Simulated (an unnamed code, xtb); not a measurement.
Molecule: LaI2, net charge 0, doublet state. The spin state was set by rule; other spins were not relaxed. SMILES: [I][La][I]

Atoms: La1, I2, I3. Bonds: La1-I2, La1-I3.

Optimised bond lengths (Å) and angles (degrees) at several levels: GFN-FF with xtb; GFN2-xTB with xtb; B3LYP-D3(BJ)/def2-TZVP with the unnamed code.

| coordinate | GFN-FF | GFN2-xTB | B3LYP-D3(BJ)/def2-TZVP |
|---|---|---|---|
| La1-I2 | 2.803 | 2.991 | 2.976 |
| I2-La1-I3 | 179.8 | 180.0 | 116.8 |
